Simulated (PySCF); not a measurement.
Species: C₃H₉BO.
Atom-mapped SMILES: `[CH3:1][B:2]([CH3:3])[CH2:4][OH:5]` (hydrogens: H6, H7, H8 on C1; H9, H10, H11 on C3; H12, H13 on C4; H14 on O5)

Structure used (PBE0-D3(BJ)/def2-SVP), in Å, numbered top down from 1:
```xyz
14
C3H9BO angstrom
C     -1.274   -1.154   -0.147
B     -0.249   -0.028    0.247
C     -0.695    1.452    0.489
C      1.265   -0.418    0.422
O      2.091    0.668    0.756
H     -1.725   -0.897   -1.123
H     -2.120   -1.162    0.562
H     -0.862   -2.172   -0.216
H     -1.727    1.691    0.198
H     -0.586    1.645    1.574
H      0.012    2.154    0.018
H      1.578   -0.923   -0.520
H      1.293   -1.229    1.188
H      2.998    0.358    0.823
```

The closed-shell ground state was solved at several levels (PySCF, density fitting, gas phase, non-relativistic).

```
             level  basis functions  total energy (Eh)  HOMO (eV)  LUMO (eV)  gap (eV)  dipole (D)
     PBE0/pcSseg-1              130          -219.5191      -7.70      -0.16      7.54        1.49
      PBE0/cc-pVTZ              276          -219.6248      -7.76      -0.12      7.64        1.37
    B97-2/pcSseg-1              130          -219.7100      -7.43      -0.15      7.28        1.48
      PBE0/cc-pVDZ              115          -219.5531      -7.45       0.01      7.46        1.34
     PBE0/IGLO-III              265          -219.6386      -7.87      -0.16      7.71        1.40
     PBE/def2-SVPD              175          -219.3697      -6.29      -1.22      5.07        1.36
     LDA/def2-SVPD              175          -217.7064      -6.41      -1.43      4.98        1.41
BHandHLYP/pcSseg-1              130          -219.6543      -9.36       0.95     10.31        1.56
CAM-B3LYP/pcSseg-1              130          -219.6721      -9.18       0.99     10.17        1.52
     PBE0/pcSseg-0               63          -219.0355      -7.38      -0.13      7.25        1.81
```

(1) Estimate the row for wB97X-D/def2-SVPD, a basis of 175 functions; the other rows only guide the guess.

(2) Over all these levels, which gives the widest orbital gap and which the narrowest?

(3) How much does the basis alone move the frontier levels among the 5 PBE0 rows?

(4) In the pcSseg-1 basis, how does the gap go with the fixed share of exact exchange?

(5) How far do the dipole and the HOMO energy spread over the levels?

Answers

(1) Total energy -219.6004 Eh, HOMO -9.89 eV, LUMO 1.72 eV, gap 11.61 eV, dipole 1.46 D.

(2) wB97X-D/def2-SVPD (range-separated hybrid) has the widest, 11.61 eV, and LDA/def2-SVPD (LDA) the narrowest, 4.98 eV. The two share the basis. From the narrowest to the widest the HOMO moves by -3.48 eV and the LUMO by +3.15 eV.

(3) The HOMO by 0.49 eV and the LUMO by 0.17 eV. By rising basis size (HOMO, LUMO in eV): pcSseg-0 -7.38, -0.13; cc-pVDZ -7.45, 0.01; pcSseg-1 -7.70, -0.16; IGLO-III -7.87, -0.16; cc-pVTZ -7.76, -0.12.

(4) B97-2 (21 %) 7.28 eV; PBE0 (25 %) 7.54 eV; BHandHLYP (50 %) 10.31 eV. Each rise in the share widens the gap here.

(5) The dipole runs from 1.34 to 1.81 D (mean 1.47 D) and the HOMO from -9.89 to -6.29 eV.

One conformer stands for the species.

wB97X-D is run here without its empirical dispersion term; that term would change no orbital, density or response property at a fixed geometry.

Timing: 11 timed runs behind this (inputs of 14 atoms) took 4.6 s to 1.9 min of wall time each (median 17 s), on one thread of Arm Neoverse V1. Of these: PBE0/pcSseg-0 NMR shielding, 4.6 s; B97-2/pcSseg-1 NMR shielding, 11 s; PBE0/pcSseg-1 NMR shielding, 12 s; PBE0/IGLO-III NMR shielding, 28 s; TDDFT LDA/def2-SVPD, 79 s; TDDFT PBE/def2-SVPD, 1.9 min. This isn't a like-for-like benchmark. The hosts were shared with other jobs, which can slow a run.
